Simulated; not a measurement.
A set of 12 reactions (ligand exchange), with CCSD(T)/CBS values in kJ/mol:

```tsv
reaction	ΔE
`O[SiH](O)C#[C][GeH3]` + `N[SiH](F)F` → `O[SiH](O)N[SiH](F)F` + `C#[C][GeH3]`	-37.4
`[BH2][GeH2][BH]N` + `C=CCN` → `BNCC=C` + `N[BH][GeH3]`	-169.2
`[SiH3][S][SnH3]` + `CC=N` → `C/C=N\[SiH3]` + `[SH][SnH3]`	36.5
`F[Si@@H](Cl)[Si@@H](F)Cl` + `C[SeH]` → `C[Se][SiH](F)Cl` + `F[SiH2]Cl`	-85.8
`C[SiH2]B[NH][AlH2]` + `OC=S` → `[AlH2][O]C=S` + `C[SiH2]BN`	-67.2
`C[SiH2]O[SiH2]F` + `CCS` → `CCS[SiH2]C` + `O[SiH2]F`	52.6
`CC1([SiH3])BC1` + `[OH][In]([F])[SH]` → `[F][In]([SH])[O][SiH3]` + `CC1BC1`	-84.7
`BOC[SiH](F)F` + `C=CS` → `BSC=C` + `OC[SiH](F)F`	41.0
`O[BH][AlH2]` + HCl → `[AlH2][Cl]` + `BO`	-211.0
`[AlH2][S][AlH][SiH3]` + `CO[SiH](O)O` → `CO[SiH](O)O[SiH3]` + `[AlH2][S][AlH2]`	-89.3
`O[SiH]([GeH3])[CH2][GaH2]` + `OC[TeH]` → `OC[Te][GeH3]` + `O[SiH2][CH2][GaH2]`	-51.2
`[AlH2][S][AlH][SiH3]` + `OBCO` → `OCBO[SiH3]` + `[AlH2][S][AlH2]`	-60.9
```

Program: an electronic-structure code. Geometries: PBE0-D4/def2-TZVP. ΔE: electronic, gas phase. CBS: MP2 limit from def2 TZ/QZ plus the TZ coupled-cluster correction, frozen cores. This one scheme is used for every species. Functionals use def2-TZVPP. B3LYP here is the variant with VWN-RPA as its local correlation; programs differ in this. Elements past krypton have def2 core potentials. For Ga, Ge, In, Se, Sn, Te outer-core shells are correlated without core-valence functions, which leaves a few kJ/mol of doubt a bond. Scalar relativity is left out up to krypton. One conformer a species, not always the lowest. Close contacts that the SMILES don't draw, and that count in the energies: H···Al 2.01 Å in `[AlH2][S][AlH][SiH3]`; Ga···O 2.24 Å in `O[SiH]([GeH3])[CH2][GaH2]`; Ga···O 2.24 Å in `O[SiH2][CH2][GaH2]`.

Give the mean, mean absolute and largest difference (level minus CCSD(T)/CBS, kJ/mol) for: PBE-D4, PBE0-D4, ωB97X-V, ωB97M-V, B2PLYP, PBE, PBE0, B3LYP, MP2/def2-TZVPP, SCS-MP2/def2-TZVPP, CCSD/def2-TZVPP, HF/def2-QZVPP, SCS-MP2/def2-QZVPP, HF/CBS(def2). (Estimate.)

Computed: 
```tsv
level	mean	mean absolute	largest
PBE-D4	9.6	14.3	36.9
PBE0-D4	6.0	9.3	26.8
ωB97X-V	0.4	2.3	8.0
ωB97M-V	-1.0	2.1	-8.6
B2PLYP	-3.4	6.3	-12.6
PBE	8.7	13.0	32.6
PBE0	5.2	8.2	22.9
B3LYP	-2.2	7.5	-12.7
MP2/def2-TZVPP	-3.9	4.5	-8.7
SCS-MP2/def2-TZVPP	-4.8	6.9	-18.5
CCSD/def2-TZVPP	-1.0	4.3	-8.7
HF/def2-QZVPP	-13.7	21.4	-57.9
SCS-MP2/def2-QZVPP	-5.4	7.2	-19.2
HF/CBS(def2)	-13.8	21.6	-58.2
```

The largest T1 diagnostic in the set is 0.018, for `[AlH2][O]C=S` (customary mark 0.02).

CCSD(T)/CBS is a level of theory with its own doubt, and the functionals carry their triple-zeta basis error, so these figures describe this set and don't rank the functionals.

Wall-clock times of runs on species here (2 to 15 atoms): PBE-D4/def2-TZVPP single point (46 runs), 0.25 to 7.5 s each on 2 to 4 threads, plus one NVIDIA H100 GPU for 5 of the runs; B97M-V/def2-TZVPP single point (35 runs), 0.7 to 20 s each on 2 to 4 threads, plus one NVIDIA H100 GPU for one of the runs; MP2/def2-QZVPP single point (38 runs), 3.4 to 48 s each on 2 to 4 threads, plus one NVIDIA H100 GPU for 6 of the runs; PBE0-D4/def2-TZVP vibrational analysis (35 runs), 1.5 s to 5.1 min each on 2 to 4 threads, plus one NVIDIA H100 GPU for 2 of the runs. They ran on various AMD EPYC, Arm Neoverse and Intel Xeon processors (where recorded). Some hosts and some GPUs were shared, so the times are rough. The program was a development build.
